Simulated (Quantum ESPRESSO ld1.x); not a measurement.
Results of a calculation; reference values are marked as such.
All-electron atom: Fm92+ in [He] 2s2 2p4 (the NIST ground configuration). Code: ld1.x of Quantum ESPRESSO 7.5. Model: Dirac Kohn-Sham, PBEsol, spin-unpolarised, spherical densities, point nucleus; open shells are shared between the two j in proportion to 2j + 1.

Unscreened Slater integrals over Kohn-Sham orbitals (cm^-1). Large and small components are both included.

F0(2p3/2,2p3/2): 4045800
F2(2p3/2,2p3/2): 1921900
F0(2p3/2,2p1/2): 4507100
G2(2p3/2,2p1/2): 1777300
F0(2p3/2,2s1/2): 4052600
G1(2p3/2,2s1/2): 2295100
F0(2p3/2,1s1/2): 5529300
G1(2p3/2,1s1/2): 847480
F0(2p1/2,2p1/2): 5250500
F0(2p1/2,2s1/2): 4549900
G1(2p1/2,2s1/2): 2158400
F0(2p1/2,1s1/2): 7461600
G1(2p1/2,1s1/2): 1109700
F0(2s1/2,2s1/2): 4144200
F0(2s1/2,1s1/2): 6181900
G0(2s1/2,1s1/2): 889860
F0(1s1/2,1s1/2): 1.7790e+07

Timing: the calculation behind this took 0.57 s of wall time on one thread (processor not recorded).
